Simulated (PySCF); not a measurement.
ClCs, triplet, at the geometry of the source list (a higher spin typed on purpose: for a closed-shell molecule this is an excited state) (all electrons, no relativity). Base run: B3LYP/3-21G (PySCF).

Geometry (Å):
```xyz
2

Cs    -0.8964    -0.7916    -0.8418
Cl     0.8964     0.7916     0.8418
```
Charge 0, spin multiplicity 3.
Orbitals are unrestricted.
All else is at PySCF's defaults.
Base energy -7990.74738 Eh.

Each row names what was changed in the base input (with any setting that the change needs).

```json
[
 {"change": "base", "ΔE vs base (kcal/mol)": "0.000", "<S^2>": "2.000", "SCF cycles": "7", "outcome": "converged"},
 {"change": "charge = 2; multiplicity = 3", "ΔE vs base (kcal/mol)": "487.5", "<S^2>": "2.001", "SCF cycles": "8", "outcome": "converged"},
 {"change": "charge = 1; multiplicity = 4; reference = restricted open-shell", "ΔE vs base (kcal/mol)": "310.9", "<S^2>": "3.750", "SCF cycles": "15", "outcome": "converged"},
 {"change": "charge = 0; multiplicity = 5", "ΔE vs base (kcal/mol)": "343.0", "<S^2>": "6.001", "SCF cycles": "12", "outcome": "converged"},
 {"change": "charge = 1; multiplicity = 4", "ΔE vs base (kcal/mol)": "310.7", "<S^2>": "3.751", "SCF cycles": "9", "outcome": "converged"},
 {"change": "charge = 1; multiplicity = 2", "ΔE vs base (kcal/mol)": "85.4", "<S^2>": "0.750", "SCF cycles": "7", "outcome": "converged"},
 {"change": "charge = 1; multiplicity = 2; reference = restricted open-shell", "ΔE vs base (kcal/mol)": "85.5", "<S^2>": "0.750", "SCF cycles": "7", "outcome": "converged"},
 {"change": "reference = restricted open-shell", "ΔE vs base (kcal/mol)": "0.071", "<S^2>": "2.000", "SCF cycles": "7", "outcome": "converged"},
 {"change": "charge = -1; multiplicity = 2", "ΔE vs base (kcal/mol)": "-99.5", "<S^2>": "0.750", "SCF cycles": "8", "outcome": "converged"},
 {"change": "charge = 2; multiplicity = 3; reference = restricted open-shell", "ΔE vs base (kcal/mol)": "487.7", "<S^2>": "2.000", "SCF cycles": "12", "outcome": "converged"},
 {"change": "charge = -1; multiplicity = 2; reference = restricted open-shell", "ΔE vs base (kcal/mol)": "-99.5", "<S^2>": "0.750", "SCF cycles": "8", "outcome": "converged"},
 {"change": "charge = 0; multiplicity = 7; reference = restricted open-shell", "ΔE vs base (kcal/mol)": "-", "<S^2>": "-", "SCF cycles": "50", "outcome": "not converged"},
 {"change": "charge = 0; multiplicity = 1", "ΔE vs base (kcal/mol)": "-96.2", "<S^2>": "0.000", "SCF cycles": "7", "outcome": "converged"},
 {"change": "charge = 0; multiplicity = 5; reference = restricted open-shell", "ΔE vs base (kcal/mol)": "343.3", "<S^2>": "6.000", "SCF cycles": "17", "outcome": "converged"},
 {"change": "charge = 0; multiplicity = 7", "ΔE vs base (kcal/mol)": "744.7", "<S^2>": "12.002", "SCF cycles": "27", "outcome": "converged"}
]
```

Open shells are given as the SCF converged; they aren't shown to be the lowest states, and a large step between rows can be another state.

All states are at the same geometry, so the differences are vertical. Another spin state of an ion may lie lower. Anions depend strongly on diffuse functions, and one that lies above the neutral species isn't bound at this level. A row whose <S^2> is well above S(S+1) is a mixture of spin states.
